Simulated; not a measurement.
The numbers below are computed, except where a source is named.
All-electron atom: the niobium ion Nb20+ in [Ar] 3d3 (the NIST ground configuration). Level of theory: scalar-relativistic Kohn-Sham, revPBE, spin-polarised, spherical densities, finite nucleus; open shells are filled with parallel spins first (spin-orbit coupling, left out, can overturn this in heavy ions); Fermi nuclear charge, rms radius 4.324 fm (a radial shooting solver on a logarithmic mesh with Libxc functionals).

Normalised radial functions P(r) = r R(r), r in bohr:

r           4s up
0.001384   0.0658
0.001773   0.0820
0.002254   0.1010
0.002865   0.1236
0.003672   0.1512
0.004668   0.1818
0.005934   0.2159
0.007604   0.2532
0.009666   0.2886
0.01229    0.3188
0.01575    0.3372
0.02002    0.3327
0.02545    0.2946
0.03261    0.2072
0.04146    0.0687
0.0527    -0.1180
0.06753   -0.3330
0.08585   -0.5040
0.1091    -0.5554
0.1399    -0.3981
0.1778    -0.0236
0.2278     0.4740
0.2896     0.8020
0.3682     0.6916
0.4718     0.0360
0.5998    -0.8060
0.7625    -1.3095
0.9771    -1.1653
1.242     -0.6370
1.579     -0.2080
2.024     -0.0347
2.572     -0.0029

4s up (empty): eigenvalue -506.90 eV, 3 radial nodes at r = 0.0456, 0.180, 0.477 bohr, <r> = 0.829 bohr, 90 % of the charge inside 1.17 bohr.

Timing: the calculation behind this took 0.1 s of wall time on one thread (processor not recorded).
